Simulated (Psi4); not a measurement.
C$_{2}$H$_{4}$FGa, singlet, geometry from GFN2-xTB (such geometries of metal compounds can be far from the true shape).

Input for Psi4:
```
memory 2 GB

molecule {
0 1
Ga   -0.30149355    0.25395007    0.32349259
H    -1.65911731   -0.01380876    1.04801940
F     0.36105635    1.82284346    0.71603540
C     0.72002557   -0.93321817   -0.94206917
C     0.27158516   -2.13335691   -1.27947924
H     1.65986755   -0.55770966   -1.34499174
H     0.80613985   -2.78539741   -1.95771990
H    -0.65976161   -2.52167703   -0.88860602
}

set {
  basis def2-svpd
}

energy('pbe')
print_variables()
```

### Question
What does this run give for the nuclear repulsion energy, number of basis functions, dipole moment, total energy?

### Answer

| Item | Result |
|---|---|
| nuclear repulsion energy | 243.9292 Eh |
| number of basis functions | 133 |
| dipole moment | 2.75 D |
| total energy | -2102.4570 Eh |

### Question
Roughly what does it cost on one core?

### Answer
about 14 core-seconds (a rough figure).
